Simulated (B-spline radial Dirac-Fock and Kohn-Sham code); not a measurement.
## Po²⁺: scattering cross sections and density moments

System: Po²⁺, configuration 1s2 2s2 2p6 3s2 3p6 3d10 4s2 4p6 4d10 4f14 5s2 5p6 5d10 6s2 6p2.

These are calculated numbers from a radial B-spline solver; the model is configuration-average Dirac-Fock orbitals.

| Quantity | Value |
| --- | --- |
| Sum of ⟨r⟩ | 44.46 bohr |
| Sum of ⟨r²⟩ | 52.80 bohr² |
| Sum of ⟨1/r⟩ | 671.22 per bohr |
| Langevin diamagnetic susceptibility | -41.8 × 10⁻⁶ cm³/mol |
| Lamb shielding (α²/3)Σ⟨1/r⟩ | 11910 ppm |

Coherent scattering is the Thomson cross section weighted by f₀², without anomalous dispersion; incoherent scattering is Klein-Nishina weighted by S. The Lamb formula is the non-relativistic shielding expression. Electron correlation is left out.

```
hν (keV)  coherent (b)  incoherent (b)  incoherent per electron (b)
       1          4343          0.8555                       0.0104
       5          2939           7.914                       0.0965
      20         852.6           23.01                        0.281
      30         501.8           27.71                        0.338
      50         239.8           32.21                        0.393
     100         78.04           33.86                        0.413
     200         23.03           30.74                        0.375
     500         4.220           23.09                        0.282
```

Incoherent scattering overtakes coherent scattering between 100 and 200 keV.
